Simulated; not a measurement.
Reactions of FH5OSi2, SMILES `O[SiH](F)[SiH3]`.

Program: an electronic-structure code. Geometries: PBE0-D4/def2-TZVP. ΔE: electronic, gas phase. CCSD(T)/CBS adds triple-zeta CCSD(T) − MP2 to the extrapolated MP2 energy (def2 sets, frozen cores). This one scheme is used for every species. Open shells (•) are unrestricted, without spin–orbit coupling. For Ga outer-core shells are correlated without core-valence functions, which leaves a few kJ/mol of doubt a bond. Scalar relativity is left out up to krypton. One conformer a species, not always the lowest.

```
                                                                 reaction  CCSD(T)/CBS(def2) (eV)
                        `O[SiH](F)[SiH3]` + H₂S → `O[SiH]([SiH3])S` + H–F                       ?
                  `O[SiH](F)[SiH3]` + `OC=S` → `F[SiH]([SiH3])OC=S` + H₂O                       ?
                                      `O[SiH](F)[SiH3]` → `O[Si]F` + SiH₄                       ?
         `O[SiH](F)[SiH3]` + `BC[SiH2]S` → `BC[SiH2]S[SiH3]` + `O[SiH2]F`                   -0.77
          `O[SiH](F)[SiH3]` + `CCC(Cl)Cl` → `O[SiH](F)[SiH2]Cl` + `CCCCl`                   -1.60
            `O[SiH](F)[SiH3]` + `N[SiH3]` → `O[SiH]([SiH3])N[SiH3]` + H–F                    0.74
                            `O[SiH](F)[SiH3]` → `[OH]`• + `F[SiH][SiH3]`•                    5.80
                                `O[SiH](F)[SiH3]` → `O[SiH2]F` + `[SiH2]`                    2.33
                           `O[SiH](F)[SiH3]` + H₂ → `F[SiH2][SiH3]` + H₂O                    0.91
`O[SiH](F)[SiH3]` + `[Cl][GaH][Cl]` → `[SiH3][Ga]([Cl])[Cl]` + `O[SiH2]F`                   -0.43
```

Question: Fill in the missing values. (Estimate.)

Answer: The calculation gave: `O[SiH](F)[SiH3]` + H₂S → `O[SiH]([SiH3])S` + H–F: +0.82 eV; `O[SiH](F)[SiH3]` + `OC=S` → `F[SiH]([SiH3])OC=S` + H₂O: +0.11 eV; `O[SiH](F)[SiH3]` → `O[Si]F` + SiH₄: +1.29 eV.

Largest T1 diagnostic: 0.018, for `OC=S`.

Wall times of runs on species here (2 to 14 atoms): PBE0-D4/def2-TZVP relaxation (24 runs), 0.15 s to 7.6 min each on 2 to 4 threads, plus one NVIDIA H100 GPU for 2 of the runs; PBE0-D4/def2-TZVP vibrational analysis (22 runs), 0.15 s to 5 min each on 2 to 4 threads, plus one NVIDIA H100 GPU for one of the runs. They ran on various AMD EPYC, Arm Neoverse and Intel Xeon processors (where recorded). Some hosts and some GPUs were shared, and the program was a development build.
